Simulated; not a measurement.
All-electron atom: Po70+ in [Ne] 3s2 3p2. Calculated with a radial shooting solver on a logarithmic mesh with Libxc functionals: non-relativistic Kohn-Sham, LB94 model potential, spin-polarised, spherical densities, point nucleus; open shells are filled with parallel spins first (spin-orbit coupling, left out, can overturn this in heavy ions); relativity is left out, which matters for an element this heavy.

Unscreened Slater integrals over Kohn-Sham orbitals (cm^-1). They are taken over the spin-up orbitals.

integral     value
F0(3p,3p)  1201500
F2(3p,3p)   603890
F0(3p,3s)  1160100
G1(3p,3s)   730990
F0(3p,2p)  1579000
F2(3p,2p)   418960
G0(3p,2p)   162750
G2(3p,2p)   182910
F0(3p,2s)  1519700
G1(3p,2s)   134540
F0(3s,3s)  1127300
F0(3s,2p)  1475000
G1(3s,2p)   155930
F0(3s,2s)  1434700
G0(3s,2s)   123300
F0(2p,2p)  3170600
F2(2p,2p)  1524500
F0(2p,2s)  2851000
G1(2p,2s)  1576700
F0(2s,2s)  2655200

Derived for the open shells (J is the average intra-shell exchange parameter used in DFT+U). 3p: J = F2/5 = 120800 cm^-1.

Timing: the run behind this took 0.06 s on one thread (processor not recorded).
